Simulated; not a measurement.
`FC1N=C1[TeH]` + `B1N[SiH2]1` → `[TeH]B1N[SiH2]1` + `FC1C=N1` at 298.15 K and 1 bar (formal exchange of groups at a Te–C bond).

Calculated with an electronic-structure code (gas phase, PBE0-D4/def2-TZVP geometries, no zero-point term in ΔE). CCSD(T)/CBS is the MP2 limit (def2-TZVPP, def2-QZVPP) plus CCSD(T) − MP2 in def2-TZVPP, frozen cores. def2 core potentials past Kr. For Te outer-core shells are correlated without core-valence functions, which leaves a few kJ/mol of doubt a bond.

```
          species  CCSD(T)/CBS energy (Eh)  H − E (kJ/mol)  S (J/(mol·K))
   `FC1N=C1[TeH]`               -499.43340           109.8          329.3
     `B1N[SiH2]1`               -370.97252           130.3          266.7
`[TeH]B1N[SiH2]1`               -638.72259           133.0          332.5
        `FC1C=N1`               -231.70883           111.8          264.3
```

H − E and S are ideal-gas, rigid-rotor, harmonic terms from PBE0-D4/def2-TZVP, for one conformer and one mirror image of each species. 1 Eh = 2625.50 kJ/mol, R = 8.31446 J/(mol·K).

By hand: ΔE, ΔH, ΔS and ΔG.

ΔE = (-638.72259) + (-231.70883) − (-499.43340) − (-370.97252) = -0.02550 Eh = -67.0 kJ/mol. Δ(H − E) = 133.0 + 111.8 − 109.8 − 130.3 = 4.7, so ΔH = -62.3 kJ/mol. ΔS = 332.5 + 264.3 − 329.3 − 266.7 = 0.8 J/(mol·K). ΔG = -62.3 − 298.15 × (0.8)/1000 = -62.5 kJ/mol.

By hand: the equilibrium constant, and the temperature at which ΔG would vanish if ΔH and ΔS stayed fixed.

log₁₀ K = −ΔG/(RT ln 10) = 10.9. ΔH and −TΔS have one sign here, so there is no such temperature. One of them is within its doubt of zero, so this could turn.

The number of gas molecules stays the same, so ΔS is small and ΔH decides. A doubt of 5 kJ/mol in ΔE shifts log₁₀ K by 0.9 here. Other conformers and mirror images would add mixing entropy, several J/(mol·K) or more a flexible species. These are equilibria of isolated gas molecules and say nothing of rates. Largest T1 diagnostic: 0.014 (customary marks: 0.02 for closed shells, 0.045 for open ones).

Wall-clock times of runs on species here (6 to 8 atoms): PBE0-D4/def2-TZVPP single point (4 runs), 1.4 to 4.1 s each; MP2/def2-QZVPP single point (4 runs), 8.5 to 23 s each; PBE0-D4/def2-TZVP relaxation (4 runs), 13 to 36 s each; PBE0-D4/def2-TZVP vibrational analysis (4 runs), 44 s to 3 min each; CCSD(T)/def2-TZVPP single point (4 runs), 13 s to 2.6 min each. They ran on 2 to 4 threads of Arm Neoverse V1 (where recorded). Some hosts were shared, and the program was a development build.
